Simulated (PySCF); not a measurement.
These 3 structures share the formula C4H5F3. Method: PBE0-D3(BJ)/def2-SVP geometry optimisation, gas phase (PySCF 2.14.0). One conformer each; no zero-point energy, no entropy. No frequencies were run at this level. Point groups hold within 0.08 Å.

Question: Rank from lowest to highest electronic energy at this level (kJ/mol).
A. `FC(F)(F)C1CC1`
B. `C[C@]1(F)CC1(F)F` (1,1,2-trifluoro-2-methylcyclopropane)
C. `[CH3:1]/[C:2]([F:3])=[C:4](/[F:5])[CH2:6][F:7]` with C2–C4–C6–F7 35°

Answer: A (0.0), B (92.0), C (105.0).

As drawn, the lowest has a three-membered ring and two fluorines on one carbon, which the highest lacks; the highest has a C=C bond outside aromatic rings, which the lowest lacks.

```json
{"SMILES": "FC(F)(F)C1CC1", "E (Eh)": "-454.15461", "E rel (kJ/mol)": "0.0", "dipole (D)": "2.32", "point group": "Cs", "A, B, C (MHz)": "4466, 2155, 2029"}
{"SMILES": "C[C@]1(F)CC1(F)F", "E (Eh)": "-454.11955", "E rel (kJ/mol)": "92.0", "dipole (D)": "2.24", "point group": "C1", "A, B, C (MHz)": "3668, 2546, 1966"}
{"SMILES": "C/C(F)=C(/F)CF", "E (Eh)": "-454.11463", "E rel (kJ/mol)": "105.0", "dipole (D)": "1.75", "point group": "C1", "A, B, C (MHz)": "3414, 2216, 1399"}
```

How do the relative energies change in single points at PBE0/pcSseg-1 (no added dispersion term) on the same geometries?

```csv
SMILES,PBE0-D3(BJ)/def2-SVP (kJ/mol),PBE0/pcSseg-1 (kJ/mol),shift
FC(F)(F)C1CC1,0.0,0.0,0.0
C[C@]1(F)CC1(F)F,92.0,88.5,-3.5
C/C(F)=C(/F)CF,105.0,94.3,-10.7
```

Each column counts from its own lowest isomer. The order is unchanged; the largest shift is 10.7 kJ/mol.

As an exercise, what shares would exp(−E/RT) give at 2000 K from these electronic energies alone (no entropy, no degeneracies)?

RT = 16.629 kJ/mol: FC(F)(F)C1CC1 99.4 %, C[C@]1(F)CC1(F)F 0.4 %, C/C(F)=C(/F)CF 0.2 %.

Wall times with 12 atoms in the input: PBE0/pcSseg-1 NMR shielding (3 runs), 9.5 to 14 s each; PBE0-D3(BJ)/def2-SVP geometry optimisation (3 runs), 35 to 66 s each. They ran on one thread of Arm Neoverse V1 (where recorded). Each time covers all that its run computed. Some hosts were shared, so the times are rough.
